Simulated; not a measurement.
Reactions of C$_{2}$H$_{7}$FSi, SMILES `C[SiH2]CF`.

Computed with an electronic-structure code on PBE0-D4/def2-TZVP structures; ΔE is electronic, products minus reactants. CCSD(T)/CBS adds triple-zeta CCSD(T) − MP2 to the extrapolated MP2 energy (def2 sets, frozen cores). This one scheme is used for every species, atoms too. Open shells (•) are unrestricted, without spin–orbit coupling. Spin–orbit coupling would lower the free atoms: a little for C, F, Si. Each species was taken in one conformer, which may not be the lowest.

Q: Order these by ΔE at CCSD(T)/CBS, lowest first. (Estimate.)
A. `C[SiH2]CF` + `FBF` → `C[SiH2]CB(F)F` + H–F
B. `C[SiH2]CF` → 2 C• + F• + 7 H• + Si•
C. `C[SiH2]CF` + `C#CSS` → `C#CSS[SiH2]C` + `CF`
D. `C[SiH2]CF` → `C[SiH3]` + `[CH]F`
E. `C[SiH2]CF` → `[CH2]F`• + `C[SiH2]`•
F. `C[SiH2]CF` + H₂ → `FC[SiH3]` + CH₄
G. `C[SiH2]CF` + `N[SiH3]` → `FCN[SiH3]` + `C[SiH3]`
H. `C[SiH2]CF` → `CCF` + `[SiH2]`

A: A (-33.2 kcal/mol), C (-20.3 kcal/mol), F (-5.5 kcal/mol), G (+3.1 kcal/mol), H (+57.8 kcal/mol), E (+88.1 kcal/mol), D (+90.8 kcal/mol), B (+933.1 kcal/mol).

Largest T1 diagnostic: 0.018, for `[CH]F`.

Wall times of runs on species here: PBE0-D4/def2-TZVP vibrational analysis (16 runs), 0.15 s to 3.1 min each. They ran on 2 to 4 threads of various Arm Neoverse processors (where recorded). Some shared hosts; development build.
